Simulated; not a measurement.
Charge is removed step by step from the 6p down level of Pu+, starting from [Hg] 5f6 6p(up 3, down 3) 7s1. Method: non-relativistic Kohn-Sham, LDA (Slater exchange, Perdew-Wang correlation), spin-polarised, spherical densities, point nucleus; open shells are filled with parallel spins first (spin-orbit coupling, left out, can overturn this in heavy ions); relativity is left out, which matters for an element this heavy; computed with a radial shooting solver on a logarithmic mesh with Libxc functionals.

removed (e)  E - E(0) (eV)  eigenvalue (eV)  E minus straight line (eV)
0                    0.000          -25.514                       0.000
0.125                3.265          -26.722                      -0.541
0.25                 6.681          -27.943                      -0.931
0.375               10.251          -29.175                      -1.167
0.5                 13.975          -30.418                      -1.248
0.625               17.856          -31.672                      -1.173
0.75                21.894          -32.936                      -0.941
0.875               26.090          -34.209                      -0.550
1                   30.446          -35.492                       0.000

Removing the whole electron costs 30.446 eV by Delta-SCF, against 25.514 eV from minus the eigenvalue at the starting occupation. Slater's transition state (half an electron removed) gives 30.418 eV. Integrating minus the eigenvalue over the occupation (Janak's theorem) gives 30.446 eV. The mean slope of the eigenvalue, de/dn, is 9.98 eV per electron.

Timing: 9 timed runs behind this needed 0.34 to 0.36 s of wall time each (median 0.35 s), on one thread (processor not recorded).
